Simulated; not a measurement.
Bi42+, 41 electrons, occupied as [Kr] 4d5.

All-electron calculation, non-relativistic Kohn-Sham, PBE, spin-polarised, spherical densities, point nucleus; open shells are filled with parallel spins first (spin-orbit coupling, left out, can overturn this in heavy ions); relativity is left out, which matters for an element this heavy. Program: a radial shooting solver on a logarithmic mesh with Libxc functionals.

Energy parts (eV):
| part | energy |
|---|---|
| total | -516241.44 |
| kinetic | 516177.86 |
| electron-nucleus | -1141969.89 |
| Hartree | 117490.47 |
| exchange-correlation | -7939.87 |

Orbitals (lengths in bohr, moments of r in powers of bohr; r(max) is where P^2 peaks):
orbital  occ.  eigenvalue (eV)   r(max)
1s up       1        -82943.56  0.01210
1s down     1        -82943.42  0.01210
2s up       1        -15620.82  0.06568
2s down     1        -15613.69  0.06567
2p up       3        -15120.74  0.05091
2p down     3        -15115.27  0.05090
3s up       1        -5152.021   0.1778
3s down     1        -5148.178   0.1778
3p up       3        -4919.822   0.1670
3p down     3        -4916.049   0.1670
3d up       5        -4492.335   0.1307
3d down     5        -4486.936   0.1308
4s up       1        -2369.007   0.3728
4s down     1        -2354.206   0.3729
4p up       3        -2264.914   0.3680
4p down     3        -2249.981   0.3681
4d up       5        -2078.931   0.3510
4d down     0        -2063.652   0.3511

The highest occupied level is 4d up at -2078.9 eV. For comparison, the ionisation energy in NIST's Atomic Spectra Database is 2090 eV (theoretical). In exact Kohn-Sham theory the highest level is minus the ionisation energy, but local and semilocal functionals leave it too shallow, through self-interaction and a potential that decays too fast; potentials with the right tail come closer. Summed over all electrons, <r^2> = 2.668 bohr^2, which gives a Langevin (diamagnetic) susceptibility term of -2.11 x 10^-6 cm^3/mol. Spin moment in Bohr magnetons: 5.

The run behind this took 0.12 s on one thread (processor not recorded).
